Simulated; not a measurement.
A geometry relaxed with PBE0-D3(BJ)/def2-SVP run with an electronic-structure code, charge 0, multiplicity 1:

```xyz
28

H      1.5212    -3.3956     0.0850
N      0.3221     1.9810    -0.3206
H     -2.6040     1.2319     0.9308
H      2.9658    -1.8125    -1.3529
H     -3.7124     0.2993    -0.1087
H     -3.5232    -0.1282     1.6082
In    -0.0008     0.0011     0.0074
H     -1.4299    -2.6676    -0.0832
H     -2.7991    -2.4646     1.0345
H      2.3121    -2.7112     1.5245
H      2.3190     1.9100     0.3353
N      1.5812    -1.2653     0.1694
C     -0.6513     2.8397    -0.9331
C     -2.2908    -2.0224     0.1514
H      3.6936    -1.1469     0.1285
C      1.4824    -2.5485     0.8046
H      2.0752     2.8715    -1.1462
C     -2.9658     0.2154     0.7113
C      2.8119    -1.0670    -0.5423
H      0.5441    -2.6435     1.3728
N     -1.8804    -0.6687     0.3950
H     -1.6285     2.3403    -1.0227
H      2.8501    -0.0707    -1.0097
H     -0.8117     3.7678    -0.3442
H     -3.0036    -2.1099    -0.6974
C      1.6153     2.5861    -0.1746
H      1.5645     3.5147     0.4323
H     -0.3570     3.1637    -1.9552
```

Task: Write the SMILES of this molecule.

Result: `C[N](C)[In]([N](C)C)[N](C)C`
